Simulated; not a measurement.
Species: Ac. Configuration: [Rn] 6d1 7s2.

All-electron calculation, scalar-relativistic Kohn-Sham, PBE, spin-polarised, spherical densities, finite nucleus; open shells are filled with parallel spins first (spin-orbit coupling, left out, can overturn this in heavy ions); Fermi nuclear charge, rms radius 5.6697 fm; hard spherical wall at 8 bohr. Program: a radial shooting solver on a logarithmic mesh with Libxc functionals.

Energy parts (eV):
total: -699100.00
kinetic: 810646.43
electron-nucleus: -1759908.68
Hartree: 262262.56
exchange-correlation: -12100.32

Orbitals (lengths in bohr, moments of r in powers of bohr; <r^-3> diverges for s and p1/2; r(max) is where P^2 peaks):
| orbital | occ. | eigenvalue (eV) | <r^-3> | r(max) | <r^2> |
|---|---|---|---|---|---|
| 1s up | 1 | -106988.6 | - | 0.008618 | 0.0002873 |
| 1s down | 1 | -106988.6 | - | 0.008618 | 0.0002873 |
| 2s up | 1 | -19752.64 | - | 0.05080 | 0.004311 |
| 2s down | 1 | -19752.63 | - | 0.05080 | 0.004311 |
| 2p up | 3 | -16597.69 | 41300 | 0.04303 | 0.003791 |
| 2p down | 3 | -16597.69 | 41300 | 0.04303 | 0.003791 |
| 3s up | 1 | -4925.271 | - | 0.1435 | 0.02761 |
| 3s down | 1 | -4925.267 | - | 0.1435 | 0.02761 |
| 3p up | 3 | -4041.174 | 9889 | 0.1455 | 0.02926 |
| 3p down | 3 | -4041.170 | 9889 | 0.1455 | 0.02926 |
| 3d up | 5 | -3232.219 | 1131 | 0.1188 | 0.02431 |
| 3d down | 5 | -3232.212 | 1131 | 0.1188 | 0.02431 |
| 4s up | 1 | -1223.009 | - | 0.3204 | 0.1287 |
| 4s down | 1 | -1223.001 | - | 0.3204 | 0.1287 |
| 4p up | 3 | -933.6730 | 2550 | 0.3409 | 0.1492 |
| 4p down | 3 | -933.6653 | 2550 | 0.3409 | 0.1492 |
| 4d up | 5 | -628.3257 | 263.8 | 0.3445 | 0.1639 |
| 4d down | 5 | -628.3164 | 263.8 | 0.3445 | 0.1639 |
| 4f up | 7 | -299.8274 | 57.68 | 0.3020 | 0.1688 |
| 4f down | 7 | -299.8170 | 57.68 | 0.3020 | 0.1688 |
| 5s up | 1 | -261.4970 | - | 0.6742 | 0.5703 |
| 5s down | 1 | -261.4642 | - | 0.6742 | 0.5703 |
| 5p up | 3 | -174.1985 | 570.7 | 0.7486 | 0.7266 |
| 5p down | 3 | -174.1686 | 570.7 | 0.7486 | 0.7266 |
| 5d up | 5 | -79.1903 | 46.52 | 0.8568 | 1.050 |
| 5d down | 5 | -79.1647 | 46.52 | 0.8568 | 1.049 |
| 6s up | 1 | -39.6603 | - | 1.464 | 2.874 |
| 6s down | 1 | -39.5084 | - | 1.462 | 2.857 |
| 6p up | 3 | -19.3770 | 87.25 | 1.754 | 4.443 |
| 6p down | 3 | -19.0714 | 88.55 | 1.748 | 4.402 |
| 6d up | 1 | -1.6780 | 3.019 | 2.673 | 12.50 |
| 6d down | 0 | -1.2111 | 3.021 | 2.665 | 12.66 |
| 7s up | 1 | -3.3436 | - | 3.723 | 17.55 |
| 7s down | 1 | -2.9169 | - | 3.746 | 17.78 |
| 7p up | 0 | 0.3468 | 13.69 | 4.630 | 23.13 |
| 7p down | 0 | 0.6819 | 13.19 | 4.661 | 23.38 |
| 7d up | 0 | 6.3586 | 2.558 | 5.756 | 25.98 |
| 7d down | 0 | 6.6373 | 2.602 | 5.777 | 25.95 |

The highest occupied level is 6d up at -1.678 eV. The pressure on the wall is 0.902 GPa. The spin density at the nucleus is -3.155 e/bohr^3 (1s 0.013, 2s -0.206, 3s -0.009, 4s 0.171, 5s -0.075, 6s -6.897, 7s 3.849). The electron density at the nucleus is 5.31e+06 e/bohr^3 (large components only). The density falls to 0.001 e/bohr^3 at r = 5.49 bohr. Summed over all electrons, <r^2> = 101.8 bohr^2, which gives a Langevin (diamagnetic) susceptibility term of -80.6 x 10^-6 cm^3/mol.

Time and hardware: the calculation behind this took 0.35 s of wall time on one thread (processor not recorded).
